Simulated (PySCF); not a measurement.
Gas-phase reaction: 2 CH3GeH3 + C4H6 (cyclic) ⇌ 2 GeH4 + 2 C3H5 (allyl)

Energies from PySCF (xtb for GFN2), thermal terms from the rigid-rotor harmonic-oscillator model, ideal gas at 1 bar. † marks an energy on the PBE0/def2-TZVP geometry and frequencies; other levels use their own. MP2 freezes the core. 6-31G* has spherical d functions here. Open shells (unrestricted): C3H5 (allyl) (multiplicity 2); the rest are closed-shell singlets. GFN2 has no spin-polarisation term. Ge: all electrons, no relativistic terms. MP2 isn't extrapolated to the basis-set limit. Warning, spin contamination: C3H5 (allyl) (HF/6-31G*, MP2/def2-SVP†).

HF/6-31G* gives ΔH°(298 K) = 86 kJ.

What do MP2/def2-SVP†, GFN2-xTB, PBE/def2-SVP give?

MP2/def2-SVP†: 323 kJ; GFN2-xTB: 331 kJ; PBE/def2-SVP: 257 kJ. For scale, ΔH°(298 K) is 86 kJ at this level, 269 kJ at ωB97M-V/def2-TZVP†, and runs from 86 to 349 kJ over the 20 levels computed († marks an energy on the PBE0/def2-TZVP geometry).
